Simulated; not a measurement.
Question: Ionisation of neutral dubnium, [Rn] 5f14 6d3 7s2, to [Rn] 5f14 6d2 7s2 as the strength of local exchange is varied. All-electron calculation, Dirac Kohn-Sham, Slater X-alpha exchange (alpha = 2/3 is LDA exchange), no correlation, spin-unpolarised, spherical densities, finite nucleus; open shells fill j = l - 1/2 first; Fermi nuclear charge, rms radius 5.96 fm (estimated from 0.836 A^(1/3) + 0.57 fm). Program: a radial shooting solver on a logarithmic mesh with Libxc functionals.

alpha  E(Db) (hartree)  exchange (hartree)  IE (eV)  -e of the level emptied (eV)  <r> of it (bohr)
0.667      -39689.0436           -586.7313    6.160                 2.393 (6d3/2)             2.508
0.822      -39825.6391           -725.7148    7.738                 3.685 (6d3/2)             2.356
0.966      -39952.9859           -855.7208    9.346                 5.054 (6d3/2)             2.242
0.988      -39972.4793           -875.6579    9.604                 5.277 (6d3/2)             2.226
?          -39784.1673           -683.4669    7.242                 3.272 (6d3/2)             2.399

Which alpha was used in the last row?

Answer: alpha = 0.775. NIST Atomic Spectra Database: 6.8 +/- 0.5 eV (theoretical). The Delta-SCF value meets it near alpha = 0.73. Spin polarisation and multiplet splitting are left out, so open shells lie too high by an amount that depends on their filling.

Beside tabulated values, note that spin-unpolarised runs miss the spin-polarisation part of the exchange energy of open shells.

Timing: 10 timed runs behind this took 0.19 to 0.24 s of wall time each (median 0.21 s), on one thread (processor not recorded).
